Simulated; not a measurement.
**Nudged elastic band run: Cl$_{3}$GeH$_{3}$OS**

input.yaml

```yaml
crystal:
  periodic: [false, false, false]
  atoms:
    - { symbol: Ge, position_ang: [-0.174081, 0.154199, -0.080799] }
    - { symbol: O, position_ang: [-0.191018, -0.095957, 1.683917] }
    - { symbol: H, position_ang: [-0.761574, 0.587393, 2.090822] }
    - { symbol: Cl, position_ang: [1.808499, 0.528089, -0.792772] }
    - { symbol: Cl, position_ang: [-1.408672, 1.887385, -0.471758] }
    - { symbol: Cl, position_ang: [-1.033195, -1.54064, -1.085322] }
    - { symbol: S, position_ang: [1.754821, -2.806977, 1.377039] }
    - { symbol: H, position_ang: [0.584412, -3.373335, 0.974823] }
    - { symbol: H, position_ang: [1.082508, -1.867955, 2.100651] }
basis:
  gaussian: { orbitals: def2-SVP }
hamiltonian:
  xc: pbe
  dispersion: d4
neb:
  order_check: false
  images: 7
  f_tol: 0.05
  max_iterations: 60
  final_atoms:
    - { symbol: Ge, position_ang: [0.69037361, -0.4004555, -0.48284101] }
    - { symbol: O, position_ang: [-0.62083958, -1.24902244, 2.4502459] }
    - { symbol: H, position_ang: [-1.3052627, -1.39202318, 1.76255723] }
    - { symbol: Cl, position_ang: [1.58127955, 0.10826963, -2.37364074] }
    - { symbol: Cl, position_ang: [0.44459608, 1.44443428, 0.66432909] }
    - { symbol: Cl, position_ang: [-1.36364365, -1.05183529, -0.85312504] }
    - { symbol: S, position_ang: [1.85991993, -1.90167504, 0.59426552] }
    - { symbol: H, position_ang: [0.88304227, -1.81036406, 1.59691983] }
    - { symbol: H, position_ang: [-0.5077655, -0.2751264, 2.43789023] }
  initial_path:
    images:
      - { positions_ang: [[-0.174081, 0.154199, -0.080799], [-0.191018, -0.095957, 1.683917], [-0.761574, 0.587393, 2.090822], [1.808499, 0.528089, -0.792772], [-1.408672, 1.887385, -0.471758], [-1.033195, -1.54064, -1.085322], [1.754821, -2.806977, 1.377039], [0.584412, -3.373335, 0.974823], [1.082508, -1.867955, 2.100651]] }
      - { positions_ang: [[-0.13380863, 0.11523238, -0.06010361], [-0.14214979, -0.07266141, 1.79341537], [-0.7959801, 0.36704368, 2.18469316], [1.87493309, 0.40131077, -0.783206], [-1.32746199, 1.86528862, -0.53571587], [-1.0362288, -1.61142881, -0.9964411], [1.65258644, -2.60743855, 1.23124887], [0.58137034, -3.32258688, 0.90172592], [0.98843944, -1.66255781, 2.06098427]] }
      - { positions_ang: [[-0.09353626, 0.07626577, -0.03940823], [-0.09328158, -0.04936582, 1.90291373], [-0.83038621, 0.14669436, 2.27856431], [1.94136718, 0.27453255, -0.77364001], [-1.24625199, 1.84319225, -0.59967373], [-1.0392626, -1.68221762, -0.9075602], [1.55035189, -2.40790009, 1.08545874], [0.57832869, -3.27183876, 0.82862883], [0.89437089, -1.45716062, 2.02131755]] }
      - { positions_ang: [[-0.0532639, 0.03729915, -0.01871284], [-0.04441337, -0.02607024, 2.0124121], [-0.86479231, -0.07365497, 2.37243547], [2.00780126, 0.14775432, -0.76407401], [-1.16504198, 1.82109587, -0.6636316], [-1.0422964, -1.75300643, -0.8186793], [1.44811733, -2.20836164, 0.93966861], [0.57528703, -3.22109064, 0.75553175], [0.80030233, -1.25176343, 1.98165082]] }
      - { positions_ang: [[-0.01299153, -0.00166747, 0.00198254], [0.00445484, -0.00277465, 2.12191047], [-0.89919842, -0.29400429, 2.46630662], [2.07423535, 0.0209761, -0.75450801], [-1.08383197, 1.7989995, -0.72758946], [-1.0453302, -1.82379524, -0.7297984], [1.34588278, -2.00882319, 0.79387848], [0.57224537, -3.17034252, 0.68243467], [0.70623378, -1.04636624, 1.9419841]] }
      - { positions_ang: [[0.16284976, -0.10136448, -0.11922335], [-0.15186877, -0.3143366, 2.20399432], [-1.00071449, -0.56850901, 2.29036927], [1.9509964, 0.04279948, -1.15929119], [-0.70172496, 1.71035819, -0.37960982], [-1.12490856, -1.63080526, -0.76063006], [1.47439207, -1.98203615, 0.74397524], [0.64994459, -2.83034791, 0.91105596], [0.40273396, -0.85355628, 2.06596063]] }
      - { positions_ang: [[0.33869104, -0.20106149, -0.24042923], [-0.30819237, -0.62589854, 2.28607818], [-1.10223056, -0.84301373, 2.11443193], [1.82775745, 0.06462286, -1.56407438], [-0.31961795, 1.62171689, -0.03163019], [-1.20448692, -1.43781527, -0.79146172], [1.60290135, -1.95524911, 0.694072], [0.72764382, -2.49035329, 1.13967725], [0.09923414, -0.66074632, 2.18993716]] }
      - { positions_ang: [[0.51453233, -0.30075849, -0.36163512], [-0.46451598, -0.93746049, 2.36816204], [-1.20374663, -1.11751846, 1.93849458], [1.7045185, 0.08644625, -1.96885756], [0.06248907, 1.53307558, 0.31634945], [-1.28406529, -1.24482528, -0.82229338], [1.73141064, -1.92846208, 0.64416876], [0.80534304, -2.15035867, 1.36829854], [-0.20426568, -0.46793636, 2.31391369]] }
      - { positions_ang: [[0.69037361, -0.4004555, -0.48284101], [-0.62083958, -1.24902244, 2.4502459], [-1.3052627, -1.39202318, 1.76255723], [1.58127955, 0.10826963, -2.37364074], [0.44459608, 1.44443428, 0.66432909], [-1.36364365, -1.05183529, -0.85312504], [1.85991993, -1.90167504, 0.59426552], [0.88304227, -1.81036406, 1.59691983], [-0.5077655, -0.2751264, 2.43789023]] }
```

Launched with:

```bash
$ dft run input.yaml --threads 4 --pin off --max-ram 5120MiB --backend cpu --events-out ev --progress --plain --runs-dir out
```

Output, in part (warnings, iteration lines, the closing report on the highest movable image, with atoms numbered from 0):

```
NEB end point (image 0): max|allowed force component| = 1.605e-2 eV/Å (the criterion of neb.relax_end_points is 1.000e-2)
NEB end point (image 8): max|allowed force component| = 2.257e-2 eV/Å (the criterion of neb.relax_end_points is 1.000e-2)
NEB iter   1: max|band force component| = 3.021e2 eV/Å  barrier→ = 44.3869 eV  barrier← = 44.8892 eV  Δτ_max = 0.2000 Å  (290 SCF iters)
NEB iter   2: max|band force component| = 4.047e1 eV/Å  barrier→ = 7.2102 eV  barrier← = 7.7125 eV  Δτ_max = 0.2000 Å  (223 SCF iters)
NEB iter   3: max|band force component| = 2.782e1 eV/Å  barrier→ = 3.9350 eV  barrier← = 4.4372 eV  Δτ_max = 0.2000 Å  (221 SCF iters)
NEB iter   4: max|band force component| = 1.214e1 eV/Å  barrier→ = 1.6470 eV  barrier← = 2.1492 eV  Δτ_max = 0.1964 Å  (218 SCF iters)
NEB iter   5: max|band force component| = 5.376e0 eV/Å  barrier→ = 0.8882 eV  barrier← = 1.3905 eV  Δτ_max = 0.1956 Å  (207 SCF iters)
NEB iter   6: max|band force component| = 4.415e0 eV/Å  barrier→ = 1.6516 eV  barrier← = 2.1539 eV  Δτ_max = 0.1042 Å  (205 SCF iters)
NEB iter   7: max|band force component| = 3.573e0 eV/Å  barrier→ = 0.8655 eV  barrier← = 1.3678 eV  Δτ_max = 0.1017 Å  (199 SCF iters)
NEB iter   8: max|band force component| = 2.237e0 eV/Å  barrier→ = 0.8331 eV  barrier← = 1.3354 eV  Δτ_max = 0.1017 Å  (200 SCF iters)
NEB iter   9: max|band force component| = 1.710e0 eV/Å  barrier→ = 0.8076 eV  barrier← = 1.3099 eV  Δτ_max = 0.1012 Å  (198 SCF iters)
NEB iter  10: max|band force component| = 9.856e-1 eV/Å  barrier→ = 0.7929 eV  barrier← = 1.2951 eV  Δτ_max = 0.1007 Å  (196 SCF iters)
NEB iter  11: max|band force component| = 4.678e-1 eV/Å  barrier→ = 0.7828 eV  barrier← = 1.2850 eV  CI = image 3  Δτ_max = 0.2000 Å  (197 SCF iters)
NEB iter  12: max|band force component| = 4.311e-1 eV/Å  barrier→ = 0.8046 eV  barrier← = 1.3069 eV  CI = image 3  Δτ_max = 0.1877 Å  (201 SCF iters)
NEB iter  13: max|band force component| = 2.847e-1 eV/Å  barrier→ = 0.7925 eV  barrier← = 1.2948 eV  CI = image 3  Δτ_max = 0.1083 Å  (193 SCF iters)
NEB iter  14: max|band force component| = 2.138e-1 eV/Å  barrier→ = 0.7720 eV  barrier← = 1.2742 eV  CI = image 3  Δτ_max = 0.1347 Å  (188 SCF iters)
NEB iter  15: max|band force component| = 2.163e-1 eV/Å  barrier→ = 0.7558 eV  barrier← = 1.2581 eV  CI = image 3  Δτ_max = 0.0682 Å  (189 SCF iters)
NEB iter  16: max|band force component| = 1.708e-1 eV/Å  barrier→ = 0.7413 eV  barrier← = 1.2436 eV  CI = image 3  Δτ_max = 0.0681 Å  (185 SCF iters)
NEB iter  17: max|band force component| = 1.970e-1 eV/Å  barrier→ = 0.7255 eV  barrier← = 1.2277 eV  CI = image 3  Δτ_max = 0.0341 Å  (187 SCF iters)
NEB iter  18: max|band force component| = 1.877e-1 eV/Å  barrier→ = 0.7169 eV  barrier← = 1.2191 eV  CI = image 3  Δτ_max = 0.0342 Å  (183 SCF iters)
NEB iter  19: max|band force component| = 1.545e-1 eV/Å  barrier→ = 0.7083 eV  barrier← = 1.2105 eV  CI = image 3  Δτ_max = 0.0341 Å  (179 SCF iters)
NEB iter  20: max|band force component| = 1.058e-1 eV/Å  barrier→ = 0.6998 eV  barrier← = 1.2021 eV  CI = image 3  Δτ_max = 0.0341 Å  (180 SCF iters)
NEB iter  21: max|band force component| = 1.092e-1 eV/Å  barrier→ = 0.6915 eV  barrier← = 1.1938 eV  CI = image 3  Δτ_max = 0.0341 Å  (181 SCF iters)
NEB iter  22: max|band force component| = 1.124e-1 eV/Å  barrier→ = 0.6835 eV  barrier← = 1.1857 eV  CI = image 3  Δτ_max = 0.0340 Å  (183 SCF iters)
NEB iter  23: max|band force component| = 1.116e-1 eV/Å  barrier→ = 0.6756 eV  barrier← = 1.1779 eV  CI = image 3  Δτ_max = 0.0687 Å  (184 SCF iters)
NEB iter  24: max|band force component| = 1.053e-1 eV/Å  barrier→ = 0.6610 eV  barrier← = 1.1633 eV  CI = image 3  Δτ_max = 0.0682 Å  (183 SCF iters)
NEB iter  25: max|band force component| = 9.480e-2 eV/Å  barrier→ = 0.6483 eV  barrier← = 1.1506 eV  CI = image 3  Δτ_max = 0.0683 Å  (189 SCF iters)
NEB iter  26: max|band force component| = 1.022e-1 eV/Å  barrier→ = 0.6391 eV  barrier← = 1.1414 eV  CI = image 3  Δτ_max = 0.0341 Å  (192 SCF iters)
NEB iter  27: max|band force component| = 1.089e-1 eV/Å  barrier→ = 0.6354 eV  barrier← = 1.1376 eV  CI = image 3  Δτ_max = 0.0170 Å  (183 SCF iters)
NEB iter  28: max|band force component| = 9.235e-2 eV/Å  barrier→ = 0.6339 eV  barrier← = 1.1362 eV  CI = image 3  Δτ_max = 0.0170 Å  (184 SCF iters)
NEB iter  29: max|band force component| = 7.497e-2 eV/Å  barrier→ = 0.6329 eV  barrier← = 1.1352 eV  CI = image 3  Δτ_max = 0.0170 Å  (185 SCF iters)
NEB iter  30: max|band force component| = 5.486e-2 eV/Å  barrier→ = 0.6321 eV  barrier← = 1.1343 eV  CI = image 3  Δτ_max = 0.0171 Å  (185 SCF iters)
NEB iter  31: max|band force component| = 4.702e-2 eV/Å  barrier→ = 0.6315 eV  barrier← = 1.1338 eV  CI = image 3  Δτ_max = 0.0000 Å  (387 SCF iters)
Total energy: -106966.60451495 eV, -3930.9502113558 hartree
Atom 0 at     0.172643    -0.316328    -0.035167 Å, force     0.012620    -0.017427    -0.022883 eV/Å
Atom 1 at     0.045850    -0.106714     1.889305 Å, force     0.000880    -0.005596     0.017795 eV/Å
Atom 2 at    -0.803309     0.242780     2.239654 Å, force     0.006815     0.009174     0.005288 eV/Å
Atom 3 at     1.948009     0.485599    -0.987985 Å, force    -0.006150    -0.004312     0.004444 eV/Å
Atom 4 at    -1.194070     1.407984    -0.274191 Å, force    -0.007921     0.002511     0.004484 eV/Å
Atom 5 at    -1.070574    -1.787311    -1.082047 Å, force     0.002363    -0.001324    -0.014231 eV/Å
Atom 6 at     1.491554    -2.188677     1.094257 Å, force     0.009489    -0.001467    -0.015392 eV/Å
Atom 7 at     0.480554    -3.081780     0.900397 Å, force    -0.004274     0.001167    -0.000277 eV/Å
Atom 8 at     0.591044    -1.183351     2.052378 Å, force    -0.013822     0.017274     0.020772 eV/Å
Dipole moment:    -0.217310    -0.255369     0.619990 e Å
```

The forces met the threshold. A vibrational analysis at the climbing image gives one clearly imaginary mode, 790i cm⁻¹: a first-order saddle point. The orbitals stay closed-shell, which can raise the energy where a bond breaks towards radicals; this wasn't checked here.

Final band (atoms are numbered from 1 in the order of the input):

```json
{"image": "0", "path coordinate (Å)": "0.00", "energy (eV)": "0.00", "Ge1–O2 (Å)": "1.78", "S7–H9 (Å)": "1.36", "Ge1–S7 (Å)": "3.82"}
{"image": "1", "path coordinate (Å)": "0.54", "energy (eV)": "0.06", "Ge1–O2 (Å)": "1.79", "S7–H9 (Å)": "1.37", "Ge1–S7 (Å)": "3.31"}
{"image": "2", "path coordinate (Å)": "1.08", "energy (eV)": "0.29", "Ge1–O2 (Å)": "1.83", "S7–H9 (Å)": "1.40", "Ge1–S7 (Å)": "2.83"}
{"image": "3", "path coordinate (Å)": "1.62", "energy (eV)": "0.63", "Ge1–O2 (Å)": "1.94", "S7–H9 (Å)": "1.66", "Ge1–S7 (Å)": "2.55"}
{"image": "4", "path coordinate (Å)": "2.89", "energy (eV)": "0.30", "Ge1–O2 (Å)": "2.41", "S7–H9 (Å)": "2.49", "Ge1–S7 (Å)": "2.30"}
{"image": "5", "path coordinate (Å)": "4.15", "energy (eV)": "0.07", "Ge1–O2 (Å)": "2.80", "S7–H9 (Å)": "2.63", "Ge1–S7 (Å)": "2.26"}
{"image": "6", "path coordinate (Å)": "5.41", "energy (eV)": "-0.12", "Ge1–O2 (Å)": "3.09", "S7–H9 (Å)": "2.50", "Ge1–S7 (Å)": "2.24"}
{"image": "7", "path coordinate (Å)": "6.66", "energy (eV)": "-0.23", "Ge1–O2 (Å)": "3.08", "S7–H9 (Å)": "3.23", "Ge1–S7 (Å)": "2.21"}
{"image": "8", "path coordinate (Å)": "7.91", "energy (eV)": "-0.50", "Ge1–O2 (Å)": "3.32", "S7–H9 (Å)": "3.41", "Ge1–S7 (Å)": "2.19"}
```

Time of the run: 5.8 min on 4 threads of Arm Neoverse V1, with other jobs on the host, peak memory 0.23 GiB.
